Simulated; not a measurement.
Reactions of C2H7NOSi (`CC(=O)[SiH2]N`).

Gas-phase electronic energies from the program, PBE0-D4/def2-TZVP geometries. CCSD(T)/CBS is the MP2 limit (def2-TZVPP, def2-QZVPP) plus CCSD(T) − MP2 in def2-TZVPP, frozen cores. This one scheme is used for every species. DFT in def2-TZVPP. No spin–orbit coupling; open shells (•) take unrestricted orbitals. def2 core potentials past Kr. For In outer-core shells are correlated without core-valence functions, which leaves a few kJ/mol of doubt a bond. One conformer a species, not always the lowest. Close contacts that the SMILES don't draw, and that count in the energies: In···N 2.39 Å in `N[SiH2][NH][InH2]`.

```
                                                       reaction  HF/CBS(def2) (eV)  PBE0-D4 (eV)  CCSD(T)/CBS(def2) (eV)
                            `CC(=O)[SiH2]N` → `C/C(O)=N\[SiH3]`              -0.06         -0.07                    0.00
                       `CC(=O)[SiH2]N` → `C[C]=O`• + `N[SiH2]`•               2.25          3.05                    3.24
`CC(=O)[SiH2]N` + `N[SiH](S)Cl` → `N[SiH2]S[SiH](N)Cl` + `CC=O`              -0.90         -1.01                   -0.97
                                 `CC(=O)[SiH2]N` → `CN(C)[Si]O`              -0.31         -0.57                   -0.60
 `CC(=O)[SiH2]N` + `[NH2][InH2]` → `N[SiH2][NH][InH2]` + `CC=O`              -1.18         -1.09                   -1.22
```

Largest T1 diagnostic: 0.019, for `C[C]=O`•.

Wall times of runs on species here (6 to 13 atoms): PBE0-D4/def2-TZVPP single point (10 runs), 0.75 to 5.5 s each on 2 to 4 threads, plus one NVIDIA H100 GPU for one of the runs; PBE0-D4/def2-TZVP vibrational analysis (7 runs), 21 s to 4.5 min each on 2 to 4 threads. They ran on various AMD EPYC, Arm Neoverse and Intel Xeon processors (where recorded). Some hosts and some GPUs were shared, so the times are rough. The program was a development build.
